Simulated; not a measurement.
Species: Lr48+. Configuration: [Kr] 4d10 4f9. All-electron calculation, non-relativistic Kohn-Sham, TPSS, spin-polarised, spherical densities, point nucleus; open shells are filled with parallel spins first (spin-orbit coupling, left out, can overturn this in heavy ions); meta-GGA in the generalised Kohn-Sham scheme; relativity is left out, which matters for an element this heavy. Program: a radial shooting solver on a logarithmic mesh with Libxc functionals.

Unscreened Slater integrals over Kohn-Sham orbitals (eV). They are taken over the spin-up orbitals. Empty in this configuration: 5s.

integral,value
"F0(4f,4f)",93.424
"F2(4f,4f)",50.097
"F4(4f,4f)",32.853
"F6(4f,4f)",24.090
"F0(4f,4d)",87.752
"F2(4f,4d)",43.581
"F4(4f,4d)",28.200
"G1(4f,4d)",43.376
"G3(4f,4d)",30.286
"G5(4f,4d)",22.361
"F0(4f,4p)",85.751
"F2(4f,4p)",42.399
"G2(4f,4p)",31.218
"G4(4f,4p)",23.395
"F0(4f,5s)",56.238
"G3(4f,5s)",4.8432
"F0(4d,4d)",84.496
"F2(4d,4d)",43.279
"F4(4d,4d)",29.471
"F0(4d,4p)",82.745
"F2(4d,4p)",42.463
"G1(4d,4p)",51.407
"G3(4d,4p)",33.282
"F0(4d,5s)",55.310
"G2(4d,5s)",5.5285
"F0(4p,4p)",81.390
"F2(4p,4p)",42.637
"F0(4p,5s)",54.889
"G1(4p,5s)",5.4881
"F0(5s,5s)",45.859

Derived for the open shells (J is the average intra-shell exchange parameter used in DFT+U). 4f: F4/F2 = 0.656, F6/F2 = 0.481, J = (286 F2 + 195 F4 + 250 F6)/6435 = 4.158 eV.

The calculation behind this needed 0.17 s of wall time on one thread (processor not recorded).
